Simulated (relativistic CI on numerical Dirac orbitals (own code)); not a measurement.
# Calculated levels, Cf XII

These numbers are calculated, not measured: Dirac-Coulomb-Breit CI, KLI orbitals optimised for each configuration, model QED, unscaled Slater integrals (own radial code, finite nucleus).

Configuration list (outside the closed core [Xe] 4f14 5d10): 5f5 6s2 6p2, 5f3 6s2 6p4, 5f7 6s2, 5f4 6s 6p4, 5f3 6s2 6p3 7s, 5f3 6s2 6p2 7s2, 5f4 6s2 6p 7s2. The list is cut by size and lacks configurations that can hold low levels.

```tsv
No.	Configuration	Term	J	E (cm⁻¹)	%	Next component (%)	Lifetime (s)
41	5f5(4G°) 6p2(1S)	4G°	9/2	59343.7	13	12 4F°	4.03e-03
42	5f5(4G°) 6p2(1S)	4G°	7/2	59841.4	21	15 6H°	3.24e-03
43	5f5(4G°) 6p2(1S)	4G°	5/2	60604.9	27	15 2F°	4.37e-03
44	5f5(2I°) 6p2(3P)	4K°	11/2	60929.6	14	14 2I°	5.43e-03
45	5f5(2G°) 6p2(3P)	4H°	7/2	62217.2	14	12 4F°	2.82e-03
46	5f5 6s2 6p2	2D°	3/2	63032.2	13	13 4D°	7.77e-03
47	5f5(4D°) 6p2(1S)	4D°	7/2	63551.1	18	14 6P°	2.18e-02
48	5f5(2H°) 6p2(3P)	4G°	11/2	64145.0	19	18 2H°	4.76e-03
49	5f5(4F°) 6p2(1S)	4F°	9/2	64390.4	14	14 4I°	7.33e-03
50	5f5(4G°) 6p2(1S)	4G°	5/2	64948.8	26	19 6H°	2.61e-03
51	5f5(4D°) 6p2(1S)	4D°	3/2	65130.6	21	14 6F°	2.75e-03
52	5f5(4K°) 6p2(1S)	4K°	17/2	65300.8	24	13 6I°	4.68e-03
53	5f5(4I°) 6p2(1S)	4I°	15/2	66179.9	21	18 2K°	1.18e-02
54	5f5(4G°) 6p2(1S)	4G°	9/2	66313.5	16	13 4H°	2.53e-03
55	5f5(4P°) 6p2(1S)	4P°	1/2	67618.3	32	32 6D°	2.43e-03
56	5f5(4F°) 6p2(1S)	4F°	5/2	67687.1	17	12 4G°	7.77e-03
57	5f5(4K°) 6p2(1S)	4K°	15/2	68128.9	21	16 4L°	5.26e-03
58	5f5(4I°) 6p2(1S)	4I°	11/2	69326.9	19	14 4H°	6.05e-03
59	5f5(4M°) 6p2(1S)	4M°	19/2	69553.8	19	16 2M°	6.39e-03
60	5f5(4F°) 6p2(1S)	4F°	9/2	70565.9	19	16 2G°	4.04e-03
61	5f5(4H°) 6p2(1S)	4H°	13/2	71379.7	16	14 2I°	6.89e-03
62	5f5(4G°) 6p2(1S)	4G°	7/2	71385.5	14	13 4F°	4.29e-03
63	5f5(4H°) 6p2(1S)	4H°	9/2	71426.9	15	14 2H°	3.64e-03
64	5f5(4L°) 6p2(1S)	4L°	19/2	72489.4	19	18 2N°	4.51e-03
65	5f5(2O°) 6p2(1S)	2O°	21/2	72964.4	20	17 4M°	6.35e-03
66	5f5(4G°) 6p2(1S)	4G°	11/2	73272.4	17	14 4K°	4.15e-03
67	5f5(4F°) 6p2(1S)	4F°	7/2	73617.8	19	14 4G°	5.08e-03
68	5f5(2F°) 6p2(1S)	2F°	5/2	74900.2	16	15 4G°	2.44e-03
69	5f5(4H°) 6p2(1S)	4H°	13/2	74938.2	17	13 4I°	5.12e-03
70	5f5(2M°) 6p2(1S)	2M°	17/2	75318.4	22	16 4N°	5.90e-03
```

Energies count from the lowest computed level; ° marks odd parity; lifetimes are radiative, by E1, M1, E2, M2 decay to levels of this space only. Percentages are summed over parent terms; the parents shown are those of the largest component, closed shells are left out there.

The mean weight of the leading LS term, summed over parents, in these 30 levels is 19 %, and that of the leading jj configuration (from the same eigenvectors) 60 %, so jj coupling describes them better and the LS labels are nominal.

At this charge energies of transitions that change n are usually good to better than 1 %, and those within a shell (Δn = 0) to a few per cent. Terms inside the open d or f shell come out 10 to 20 % too wide with unscaled integrals. Levels and lines within the n = 5 or 6 shells can be off by up to 10 % or somewhat more, and those that change n by about 2 %, since core polarisation is missing.

LS names give the leading component of a level, which can be under half, so a name can repeat, a term be missing and a line seem to break the LS rules.

The calculation behind this took 15 s of wall time on one thread (processor not recorded).
